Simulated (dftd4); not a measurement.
C5H5Tl, triplet, at the geometry of the source list (a higher spin typed on purpose: for a closed-shell molecule this is an excited state); D4 for bp86 (dftd4).

The dftd4 input:
```
$ dftd4 mol.xyz --func bp86 --charge 0 --json dftd4.json --noedisp

# file mol.xyz
11

Tl     1.53740000     0.15470000    -1.58260000
C      0.38200000    -1.04520000     0.47540000
C     -0.63260000    -0.90450000    -0.49570000
C     -0.91450000     0.47210000    -0.63620000
C     -0.07470000     1.18170000     0.24900000
C      0.72630000     0.24360000     0.93660000
H      0.71050000    -1.97410000     0.90830000
H     -1.20550000    -1.70820000    -0.92630000
H     -1.73780000     0.88990000    -1.18940000
H     -0.15210000     2.22960000     0.48190000
H      1.36110000     0.46030000     1.77900000
```

Question: Write the output that dftd4 gives for this input, abridged.

Answer: 
```
                    ____  _____ _____     ____  _  _
      -------------|  _ \|  ___|_   _|---|  _ \| || |------------
     |             | | | | |_    | | ___ | | | | || |_           |
     |             | |_| |  _|   | ||___|| |_| |__   _|          |
     |             |____/|_|     |_|     |____/   |_|            |
     |             ===================================           |
     |            E. Caldeweyher, S. Ehlert & S. Grimme          |
     |          Mulliken Center for Theoretical Chemistry        |
     |                    University of Bonn                     |
      -----------------------------------------------------------

Rational (Becke-Johnson) damping: bp86-D4-ATM
---------------------
  s6         1.0000
  s8         3.3550
  s9         1.0000
  a1         0.4365
  a2         4.9241
 alp        16.0000
--------------------

Dispersion energy:      -1.5403672313773E-02 Eh

[Info] JSON dump of results written to 'dftd4.json'
```
